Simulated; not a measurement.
Born–Oppenheimer molecular dynamics of C2H8SiZn (12 atoms, charge 0, multiplicity 1). It starts from a relaxed structure.

Level of theory: UKS B3LYP/def2-SVP.

```json
{
 "ensemble": "NVT, Langevin thermostat",
 "time step": "0.25 fs",
 "steps asked": "150",
 "set temperature": "300 K",
 "friction": "0.05 /fs",
 "seed": "783455"
}
```

Frames 2.5 fs apart, positions in Å, forces in eV/Å.

Velocities at 5 fs (Å/ps):

```
C 3.40 -2.03 -0.51
Zn -2.31 0.47 -2.96
C -7.48 1.22 0.12
Si 0.64 -3.51 2.08
H 8.48 0.56 -6.24
H 6.17 -3.62 0.00
H -3.03 -10.88 -6.44
H 13.16 -3.77 19.50
H -8.50 13.48 -7.97
H 7.19 9.65 12.20
H 18.26 7.79 -3.95
H 35.43 6.63 -5.37
```

```xyz
12
Properties=species:S:1:pos:R:3:forces:R:3 time_fs=5 energy_less_start_eV=0.145 T=186
C -1.833 2.059 -0.148 -0.76 0.93 -0.65
Zn -0.667 0.620 0.338 0.43 -0.25 0.23
C 0.503 -0.859 0.868 -0.04 -0.85 0.04
Si 1.606 -1.567 -0.489 -0.70 -0.43 -0.50
H -2.805 1.655 -0.518 0.28 0.09 0.14
H -2.089 2.766 0.674 0.19 -0.32 -0.17
H -1.440 2.689 -0.992 -0.08 -0.40 0.49
H 1.178 -0.597 1.691 0.16 0.42 0.24
H -0.136 -1.658 1.310 0.05 0.11 -0.26
H 2.462 -0.477 -0.976 0.19 0.44 -0.38
H 0.714 -2.104 -1.659 0.70 0.30 0.72
H 2.634 -2.611 -0.120 -0.42 -0.05 0.11
12
Properties=species:S:1:pos:R:3:forces:R:3 time_fs=7.5 energy_less_start_eV=0.233 T=195
C -1.833 2.057 -0.144 -0.65 0.35 -0.16
Zn -0.674 0.621 0.332 0.48 -0.25 0.31
C 0.482 -0.853 0.870 1.70 -0.13 0.81
Si 1.607 -1.571 -0.484 0.22 0.09 -0.23
H -2.786 1.671 -0.527 -0.27 -0.19 0.05
H -2.084 2.757 0.670 0.14 -0.04 0.04
H -1.435 2.632 -0.981 0.33 0.33 -0.20
H 1.191 -0.614 1.754 -0.92 0.08 -1.10
H -0.161 -1.625 1.280 -0.48 -0.60 0.15
H 2.487 -0.441 -0.938 -0.20 0.01 -0.24
H 0.753 -2.085 -1.663 0.53 0.17 0.55
H 2.706 -2.594 -0.119 -0.88 0.20 0.02
12
Properties=species:S:1:pos:R:3:forces:R:3 time_fs=10 energy_less_start_eV=0.274 T=230
C -1.836 2.050 -0.136 -0.56 -0.01 -0.03
Zn -0.682 0.622 0.329 0.55 -0.44 0.50
C 0.470 -0.853 0.877 1.02 -0.81 0.51
Si 1.605 -1.571 -0.478 0.66 0.65 0.22
H -2.779 1.694 -0.533 -0.68 -0.47 -0.12
H -2.101 2.749 0.657 0.20 0.31 0.27
H -1.406 2.561 -0.980 0.53 0.81 -0.54
H 1.153 -0.650 1.765 -0.68 0.17 -0.77
H -0.213 -1.642 1.236 -0.10 -0.14 0.02
H 2.495 -0.418 -0.886 -0.27 -0.09 -0.26
H 0.801 -2.040 -1.667 0.23 -0.05 0.21
H 2.725 -2.561 -0.098 -0.91 0.07 -0.01
12
Properties=species:S:1:pos:R:3:forces:R:3 time_fs=12.5 energy_less_start_eV=0.305 T=198
C -1.834 2.040 -0.135 -1.22 0.68 -1.29
Zn -0.686 0.625 0.326 0.68 -0.72 0.63
C 0.462 -0.859 0.880 -1.41 -1.84 -1.46
Si 1.599 -1.567 -0.470 0.88 1.07 0.64
H -2.822 1.692 -0.539 0.51 -0.04 0.20
H -2.106 2.773 0.640 0.34 0.09 0.06
H -1.352 2.550 -1.008 -0.23 0.13 0.50
H 1.075 -0.674 1.722 0.87 0.57 1.37
H -0.275 -1.666 1.196 0.59 0.56 -0.16
H 2.470 -0.402 -0.859 -0.12 0.00 -0.26
H 0.881 -2.003 -1.678 -0.21 -0.31 -0.25
H 2.709 -2.522 -0.061 -0.67 -0.18 0.02
12
Properties=species:S:1:pos:R:3:forces:R:3 time_fs=15 energy_less_start_eV=0.284 T=263
C -1.844 2.032 -0.136 -0.73 1.64 -1.25
Zn -0.690 0.628 0.327 0.73 -0.92 0.69
C 0.451 -0.878 0.880 -1.18 -1.16 -1.32
Si 1.595 -1.559 -0.463 0.91 1.32 0.79
H -2.839 1.716 -0.533 0.45 -0.04 0.06
H -2.079 2.807 0.628 0.32 -0.33 -0.11
H -1.311 2.568 -0.992 -0.65 -0.32 0.74
H 1.041 -0.678 1.750 0.57 0.35 0.95
H -0.296 -1.670 1.147 0.34 0.26 0.09
H 2.457 -0.383 -0.826 -0.02 0.02 -0.26
H 0.945 -1.981 -1.698 -0.42 -0.39 -0.42
H 2.665 -2.504 -0.017 -0.33 -0.41 0.04
12
Properties=species:S:1:pos:R:3:forces:R:3 time_fs=17.5 energy_less_start_eV=0.278 T=244
C -1.856 2.024 -0.140 -0.23 1.85 -0.75
Zn -0.696 0.630 0.326 0.76 -1.10 0.70
C 0.438 -0.902 0.874 0.39 0.30 0.46
Si 1.592 -1.548 -0.459 0.93 1.30 0.13
H -2.844 1.754 -0.545 0.03 -0.14 -0.02
H -2.017 2.831 0.604 -0.02 -0.42 0.20
H -1.308 2.583 -0.942 -0.36 -0.29 0.03
H 1.044 -0.679 1.828 -0.79 -0.26 -1.20
H -0.309 -1.669 1.096 -0.19 -0.36 0.41
H 2.461 -0.342 -0.809 -0.17 -0.35 -0.11
H 0.987 -1.978 -1.756 -0.21 -0.16 0.18
H 2.605 -2.529 0.025 -0.16 -0.37 -0.03
12
Properties=species:S:1:pos:R:3:forces:R:3 time_fs=20 energy_less_start_eV=0.319 T=226
C -1.868 2.022 -0.144 0.18 1.18 -0.61
Zn -0.700 0.630 0.326 0.72 -1.16 0.67
C 0.429 -0.923 0.868 0.16 0.67 0.20
Si 1.593 -1.537 -0.454 0.84 0.70 -0.46
H -2.849 1.791 -0.546 -0.44 -0.29 -0.17
H -1.978 2.827 0.571 -0.29 0.15 1.00
H -1.324 2.590 -0.909 0.06 -0.07 -0.71
H 1.041 -0.707 1.809 -0.74 -0.25 -0.94
H -0.332 -1.678 1.064 -0.20 -0.46 0.47
H 2.463 -0.321 -0.797 -0.16 -0.52 -0.04
H 1.014 -2.007 -1.799 0.00 0.14 0.74
H 2.540 -2.579 0.068 -0.13 -0.08 -0.16
12
Properties=species:S:1:pos:R:3:forces:R:3 time_fs=22.5 energy_less_start_eV=0.303 T=190
C -1.877 2.028 -0.150 0.57 1.35 -0.34
Zn -0.706 0.627 0.325 0.61 -1.14 0.60
C 0.422 -0.941 0.863 -1.84 -0.21 -1.65
Si 1.596 -1.526 -0.454 0.58 -0.14 -0.47
H -2.853 1.812 -0.551 -0.79 -0.40 -0.19
H -1.968 2.839 0.577 -0.25 -0.06 0.68
H -1.342 2.577 -0.936 0.11 -0.03 -0.57
H 1.003 -0.726 1.733 0.47 0.14 1.15
H -0.364 -1.719 1.040 0.53 0.23 0.35
H 2.442 -0.316 -0.771 0.10 -0.31 -0.14
H 1.035 -2.053 -1.794 0.01 0.36 0.76
H 2.495 -2.631 0.068 -0.11 0.22 -0.19
12
Properties=species:S:1:pos:R:3:forces:R:3 time_fs=25 energy_less_start_eV=0.254 T=195
C -1.887 2.034 -0.158 -0.03 1.99 -0.65
Zn -0.710 0.622 0.325 0.43 -1.02 0.49
C 0.409 -0.954 0.857 -1.25 0.21 -0.96
Si 1.600 -1.517 -0.455 0.55 -0.79 0.36
H -2.896 1.840 -0.562 0.07 -0.32 0.26
H -1.978 2.854 0.607 -0.05 -0.68 -0.20
H -1.369 2.572 -1.000 -0.20 -0.29 0.28
H 0.991 -0.729 1.751 0.05 -0.02 0.46
H -0.373 -1.726 1.039 0.41 0.09 0.32
H 2.417 -0.327 -0.772 0.45 0.07 -0.19
H 1.085 -2.071 -1.743 -0.37 0.21 0.01
H 2.450 -2.684 0.066 -0.08 0.55 -0.18
12
Properties=species:S:1:pos:R:3:forces:R:3 time_fs=27.5 energy_less_start_eV=0.367 T=145
C -1.890 2.042 -0.171 -0.95 1.85 -0.81
Zn -0.711 0.619 0.329 0.17 -0.84 0.31
C 0.395 -0.962 0.848 -0.01 0.88 0.76
Si 1.601 -1.509 -0.455 0.50 -1.43 1.09
H -2.945 1.864 -0.568 1.04 -0.27 0.61
H -1.992 2.841 0.631 0.11 -0.75 -0.59
H -1.397 2.575 -1.041 -0.23 -0.27 0.61
H 0.983 -0.710 1.810 -0.78 -0.39 -1.19
H -0.363 -1.730 1.066 0.10 -0.18 0.24
H 2.389 -0.333 -0.775 0.78 0.47 -0.27
H 1.117 -2.093 -1.704 -0.65 0.08 -0.58
H 2.422 -2.726 0.059 -0.08 0.87 -0.18
12
Properties=species:S:1:pos:R:3:forces:R:3 time_fs=30 energy_less_start_eV=0.318 T=210
C -1.889 2.053 -0.189 -1.06 0.62 -0.87
Zn -0.713 0.614 0.333 -0.06 -0.57 0.08
C 0.385 -0.960 0.840 0.01 1.02 0.83
Si 1.602 -1.505 -0.453 0.18 -1.50 0.48
H -2.947 1.868 -0.558 0.93 -0.41 0.41
H -2.025 2.792 0.614 0.19 0.15 0.14
H -1.423 2.581 -1.050 0.05 0.04 0.27
H 0.910 -0.698 1.826 -0.40 -0.35 -1.15
H -0.360 -1.722 1.072 -0.19 -0.46 0.14
H 2.388 -0.322 -0.789 0.71 0.29 -0.19
H 1.114 -2.113 -1.727 -0.50 0.38 -0.10
H 2.369 -2.747 0.037 0.15 0.79 -0.04
12
Properties=species:S:1:pos:R:3:forces:R:3 time_fs=32.5 energy_less_start_eV=0.297 T=258
C -1.888 2.063 -0.203 0.16 -0.41 -0.49
Zn -0.715 0.610 0.340 -0.19 -0.26 -0.17
C 0.376 -0.952 0.834 -0.79 0.33 -0.39
Si 1.605 -1.507 -0.449 0.23 -0.56 -0.53
H -2.900 1.827 -0.524 -0.41 -0.64 -0.22
H -2.050 2.738 0.612 0.15 0.96 0.86
H -1.437 2.591 -1.048 0.22 0.35 -0.10
H 0.808 -0.709 1.802 0.63 0.10 0.32
H -0.375 -1.716 1.064 -0.16 -0.43 -0.08
H 2.427 -0.274 -0.828 0.06 -0.68 0.17
H 1.083 -2.099 -1.774 -0.21 0.63 0.59
H 2.339 -2.755 0.018 0.31 0.61 0.04
```

Of the whole run (38 fs, mean temperature of the second half 198 K): The mean temperature of the second half is 34 % below the set value. A run of 0.037 ps of so small a system gives no equilibrium averages.

Time of the run: 13 min on 4 threads of Arm Neoverse N1 (shared host), peak memory 0.41 GiB.
